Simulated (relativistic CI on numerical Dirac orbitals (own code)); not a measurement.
## Sensitivity of the levels of Rf¹²⁺ to α and to the nuclear radius

Calculated at this level of theory: Dirac-Coulomb-Breit CI, orbitals from a KLI potential per configuration, derivatives by finite differences, unscaled Slater integrals, QED left out (own radial code, finite nucleus).

Configuration list (outside the closed core [Rn]): 5f⁶, 5f⁵7s, 5f⁴7s². Levels of other configurations are missing.

With x = (α/α₀)² − 1 an excitation energy changes as ω = ω₀ + qx; K = 2q/ω₀ is the relative enhancement. Terms are leading LS components, so labels can repeat. The field-shift factor is F = δν/δ⟨r²⟩ for the transition from the lowest level.

Lowest level 5f⁶ ⁵D0.

```csv
Level,ω₀ (cm⁻¹),q (cm⁻¹),K,F (GHz/fm²)
5f⁶ ⁷F1,16330.1,25460,3.12,10.2
5f⁶ ⁷F2,28162.9,38900,2.76,16
5f⁶ ⁷F3,36186.9,44270,2.45,18.8
5f⁶ ⁵G6,41810.6,27250,1.3,14.4
5f⁶ ⁷F4,42012.0,46630,2.22,20.4
5f⁶ ⁷F0,43801.1,45620,2.08,20.4
5f⁶ ⁷F5,45444.9,44970,1.98,20.3
5f⁶ ⁷F6,56192.5,47070,1.68,22.6
5f⁶ ⁷F1,58096.6,52930,1.82,24.7
5f⁶ ³F2,59887.9,32150,1.07,18.5
5f⁶ ³G3,63189.4,35750,1.13,20.1
5f⁶ ³H4,67398.0,39350,1.17,21.8
5f⁶ ³I5,67519.9,43940,1.3,23.2
5f⁶ ⁵L7,67840.4,45570,1.34,23.8
5f⁶ ⁵D2,69276.0,53810,1.55,26.5
5f⁶ ⁵L6,75692.1,59070,1.56,29.1
5f⁶ ⁵D3,75731.6,49780,1.31,26.2
5f⁶ ⁵L8,76030.5,49460,1.3,26.2
5f⁶ ³M10,76452.5,45520,1.19,25
5f⁶ ⁵G5,76457.6,39850,1.04,23.2
5f⁶ ⁵H4,76959.4,47810,1.24,25.8
5f⁶ ⁵G2,79098.0,46540,1.18,25.7
5f⁶ ⁵L9,81046.5,52370,1.29,27.8
```

At this charge energies of transitions that change n are usually good to better than 1 %, and those within a shell (Δn = 0) to a few per cent. Terms inside the open d or f shell come out 10 to 20 % too wide with unscaled integrals. Levels and lines within the n = 5 or 6 shells can be off by up to 10 % or somewhat more, and those that change n by about 2 %, since core polarisation is missing.
